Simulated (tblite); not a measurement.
Parent: `[CH3:1][C@@H:2]1[SiH2:3][S:4][CH2:5][C@H:6]1[F:7]` with C1–C2–Si3–S4 -145°, C2–Si3–S4–C5 -5°, Si3–S4–C5–C6 31°, S4–C5–C6–F7 -175°, C4H9FSSi.

The geometries are computed with GFN2-xTB (gas phase). One conformer each, not checked by frequencies here.

```csv
coordinate of the parent,value
C1–C2,1.524 Å
C2–Si3,1.906 Å
Si3–S4,2.145 Å
S4–C5,1.824 Å
C5–C6,1.521 Å
C6–F7,1.384 Å
C2–C6,1.524 Å
C1–C2–Si3,114.6°
C1–C2–C6,111.7°
Si3–C2–C6,105.7°
C2–Si3–S4,96.9°
Si3–S4–C5,94.1°
S4–C5–C6,109.5°
C5–C6–F7,108.3°
C2–C6–C5,110.9°
C2–C6–F7,110.3°
```

Problem. How does the shared frame change in `[CH2:1]=[CH:2][CH2:3][C@@:4]1([F:5])[CH2:6][S:7][SiH2:8][C@H:9]1[CH3:10]` with C1–C2–C3–C4 126°, C2–C3–C4–F5 65°, C3–C4–C6–S7 171°, C4–C6–S7–Si8 -12°, C6–S7–Si8–C9 -14°, S7–Si8–C9–C10 -87°, C7H13FSSi? Atoms pair as C1 = C10, C2 = C9, Si3 = Si8, S4 = S7, C5 = C6, C6 = C4, F7 = F5 (parent first).

Solution. 
```
   parent    relative  value in the relative  change
    C1–C2      C10–C9                1.524 Å   0.000
   C2–Si3      C9–Si8                1.910 Å  +0.004
   Si3–S4      Si8–S7                2.141 Å  -0.004
    S4–C5       S7–C6                1.833 Å  +0.009
    C5–C6       C6–C4                1.524 Å  +0.003
    C6–F7       C4–F5                1.402 Å  +0.018
    C2–C6       C9–C4                1.528 Å  +0.004
C1–C2–Si3  C10–C9–Si8                 112.4°    -2.2
 C1–C2–C6   C10–C9–C4                 113.3°    +1.6
Si3–C2–C6   Si8–C9–C4                 103.8°    -1.9
C2–Si3–S4   C9–Si8–S7                  95.8°    -1.1
Si3–S4–C5   Si8–S7–C6                  94.7°    +0.6
 S4–C5–C6    S7–C6–C4                 112.6°    +3.1
 C5–C6–F7    C6–C4–F5                 106.7°    -1.6
 C2–C6–C5    C9–C4–C6                 111.6°    +0.7
 C2–C6–F7    C9–C4–F5                 105.6°    -4.7
```

Of the parent's bonds, C6–F7 changes most (+0.018 Å). Bonds of the relative outside the shared frame: C1=C2 1.319, C2–C3 1.496, C3–C4 1.536 Å. Point group C1 → C1.

Problem. How does the shared frame change in `[CH:1]#[C:2][C@@:3]1([F:4])[CH2:5][S:6][SiH2:7][C@@H:8]1[CH3:9]` with C2–C3–C5–S6 168°, C3–C5–S6–Si7 -15°, C5–S6–Si7–C8 -11°, S6–Si7–C8–C9 157°, C6H9FSSi? Atoms pair as C1 = C9, C2 = C8, Si3 = Si7, S4 = S6, C5 = C5, C6 = C3, F7 = F4 (parent first).

Solution. 
| parent | relative | value in the relative | change |
| --- | --- | --- | --- |
| C1–C2 | C9–C8 | 1.523 Å | -0.001 |
| C2–Si3 | C8–Si7 | 1.908 Å | +0.002 |
| Si3–S4 | Si7–S6 | 2.142 Å | -0.003 |
| S4–C5 | S6–C5 | 1.834 Å | +0.010 |
| C5–C6 | C5–C3 | 1.528 Å | +0.007 |
| C6–F7 | C3–F4 | 1.398 Å | +0.014 |
| C2–C6 | C8–C3 | 1.531 Å | +0.007 |
| C1–C2–Si3 | C9–C8–Si7 | 114.7° | +0.1 |
| C1–C2–C6 | C9–C8–C3 | 111.9° | +0.2 |
| Si3–C2–C6 | Si7–C8–C3 | 104.3° | -1.4 |
| C2–Si3–S4 | C8–Si7–S6 | 95.8° | -1.1 |
| Si3–S4–C5 | Si7–S6–C5 | 94.9° | +0.8 |
| S4–C5–C6 | S6–C5–C3 | 112.1° | +2.6 |
| C5–C6–F7 | C5–C3–F4 | 107.8° | -0.5 |
| C2–C6–C5 | C8–C3–C5 | 110.9° | 0.0 |
| C2–C6–F7 | C8–C3–F4 | 107.7° | -2.6 |

Of the parent's bonds, C6–F7 changes most (+0.014 Å). Bonds of the relative outside the shared frame: C1≡C2 1.197, C2–C3 1.454 Å. Point group C1 → C1.

Time and hardware: 3 timed runs behind this (GFN2-xTB geometry optimisation; inputs of 16 to 23 atoms) took 0.85 to 2.4 s of wall time each, on one thread of Arm Neoverse N1 or Intel Xeon at 2.5 GHz. The hosts were shared with other jobs, which can slow a run.
